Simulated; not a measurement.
Reactions of `CCC(=O)CC`.

Gas-phase electronic energies from the program, PBE0-D4/def2-TZVP geometries. CCSD(T)/CBS is the MP2 limit (def2-TZVPP, def2-QZVPP) plus CCSD(T) − MP2 in def2-TZVPP, frozen cores. This one scheme is used for every species. For Ge, Se outer-core shells are correlated without core-valence functions, which leaves a few kJ/mol of doubt a bond. Scalar relativity is left out up to krypton. One conformer a species, not always the lowest.

```csv
reaction,MP2/CBS(def2) (kcal/mol),CCSD(T)/CBS(def2) (kcal/mol)
`CCC(=O)CC` + `CC(C)S` → `CCSC(C)C` + `CCC=O`,8.7,9.5
`CCC(=O)CC` + `NC#CO` → `COC#CN` + `CCC(C)=O`,11.2,10.5
`CCC(=O)CC` + `CO[SiH](F)S` → `CO[SiH](F)SC` + `CCC(C)=O`,2.0,2.5
`CCC(=O)CC` + `BN` → `BNCC` + `CCC=O`,14.3,13.7
`CCC(=O)CC` + `[OH][GeH]` → `[CH3][Ge][OH]` + `CCC(C)=O`,-10.7,-9.8
`CCC(=O)CC` + `N=C[SeH]` → `CC[Se]C=N` + `CCC=O`,4.6,5.6
`CCC(=O)CC` + ethanol → `CCOC(=O)CC` + ethane,-12.7,-12.7
`CCC(=O)CC` + `CCC=O` → `CCC(=O)CC(=O)CC` + CH₄,-10.1,-9.3
`CCC(=O)CC` + CH₃NH₂ → ethylmethylamine + `CCC=O`,13.3,13.0
`CCC(=O)CC` + `NB(F)S` → `CSB(N)F` + `CCC(C)=O`,2.7,3.0
```

Largest T1 diagnostic: 0.016, for `[OH][GeH]`.

Wall-clock times of runs on species here: PBE0-D4/def2-TZVP vibrational analysis (17 runs), 1.7 s to 2.9 min each. They ran on 2 to 4 threads of various AMD EPYC, Arm Neoverse and Intel Xeon processors (where recorded), plus one NVIDIA H100 GPU for one of the runs. Some shared hosts and GPUs; development build.
